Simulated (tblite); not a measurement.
Compound: C₅H₆F₃P.
Atom-mapped SMILES: `[CH3:1][C:2]([CH3:3])=[C:4]=[P:5][C:6]([F:7])([F:8])[F:9]` (hydrogens: H10, H11, H12 on C1; H13, H14, H15 on C3)

Computed with GFN2-xTB (tblite), gas phase: L-BFGS steps from a force-field or distance-geometry start until the largest atomic force falls under 0.01 eV/Å.

Geometry at step 19:
```
atom  x, y, z in Å
C1     -1.5527    1.8438    0.2868
C2     -0.7502    0.5849    0.0806
C3     -1.3706   -0.5630   -0.6977
C4      0.4128    0.3211    0.6265
P5      1.5449   -0.4102    1.5483
C6      2.7240   -1.1825    0.1947
F7      2.5878   -0.6937   -1.0315
F8      4.0393   -1.2937    0.4141
F9      2.3284   -2.4714    0.1422
H10    -2.4545    1.5094    0.8329
H11    -1.8945    2.3014   -0.6512
H12    -0.9963    2.5520    0.9185
H13    -2.2654   -0.8963   -0.1652
H14    -1.6962   -0.2010   -1.6819
H15    -0.6612   -1.3929   -0.8391
```

Q: What forces act on the atoms?

A: 
```json
{"atom": "C1", "Fx (eV/Å)": "-0.010", "Fy (eV/Å)": "-0.350", "Fz (eV/Å)": "-0.017"}
{"atom": "C2", "Fx (eV/Å)": "0.044", "Fy (eV/Å)": "-0.118", "Fz (eV/Å)": "0.047"}
{"atom": "C3", "Fx (eV/Å)": "-0.253", "Fy (eV/Å)": "0.266", "Fz (eV/Å)": "0.065"}
{"atom": "C4", "Fx (eV/Å)": "-0.137", "Fy (eV/Å)": "-0.008", "Fz (eV/Å)": "-0.291"}
{"atom": "P5", "Fx (eV/Å)": "0.340", "Fy (eV/Å)": "-0.498", "Fz (eV/Å)": "0.184"}
{"atom": "C6", "Fx (eV/Å)": "0.210", "Fy (eV/Å)": "-0.162", "Fz (eV/Å)": "0.071"}
{"atom": "F7", "Fx (eV/Å)": "-0.150", "Fy (eV/Å)": "0.301", "Fz (eV/Å)": "-0.362"}
{"atom": "F8", "Fx (eV/Å)": "0.190", "Fy (eV/Å)": "0.567", "Fz (eV/Å)": "0.353"}
{"atom": "F9", "Fx (eV/Å)": "-0.479", "Fy (eV/Å)": "-0.178", "Fz (eV/Å)": "-0.046"}
{"atom": "H10", "Fx (eV/Å)": "0.316", "Fy (eV/Å)": "0.299", "Fz (eV/Å)": "-0.173"}
{"atom": "H11", "Fx (eV/Å)": "0.281", "Fy (eV/Å)": "-0.082", "Fz (eV/Å)": "0.296"}
{"atom": "H12", "Fx (eV/Å)": "-0.279", "Fy (eV/Å)": "-0.196", "Fz (eV/Å)": "-0.436"}
{"atom": "H13", "Fx (eV/Å)": "0.134", "Fy (eV/Å)": "-0.166", "Fz (eV/Å)": "-0.096"}
{"atom": "H14", "Fx (eV/Å)": "0.178", "Fy (eV/Å)": "-0.058", "Fz (eV/Å)": "0.236"}
{"atom": "H15", "Fx (eV/Å)": "-0.384", "Fy (eV/Å)": "0.382", "Fz (eV/Å)": "0.168"}
```

The largest, 0.69 eV/Å, acts on F8; the rms over all components is 0.259 eV/Å. The forces sum to zero within rounding, as they must for an isolated molecule in no field.

Q: Give the force on F8 in Eh/bohr and in nN.

A: 0.694 eV/Å ÷ 51.422 = 0.01350 Eh/bohr, and 0.694 eV/Å × 1.602 = 1.11 nN.

Q: How far is this geometry from the end of the optimisation?

A: 0.562 eV above it, and 0.732 Å rms away after alignment. The bonds farthest from their final lengths, with half the difference of the two atoms' forces along the bond (positive lengthens):

```tsv
bond	now (Å)	final (Å)	force along bond (eV/Å)
P5–C6	1.954	1.922	-0.07
C2–C3	1.519	1.500	-0.09
C1–H10	1.106	1.089	-0.27
C6–F7	1.327	1.343	+0.30
C3–H15	1.101	1.086	-0.09
C1–H12	1.100	1.086	-0.14
```

The angle farthest from its final value is C2–C4–P5, 160.0° against 175.0°.

Of the 6 listed bonds off by 0.010 Å or more, this force points towards the final length in 6.

What follows is the cost of the whole relaxation. The run took 0.81 s wall on one thread, Arm Neoverse V2 (aarch64), no GPU, shared host with 96 logical CPUs at a one-minute load of 23.
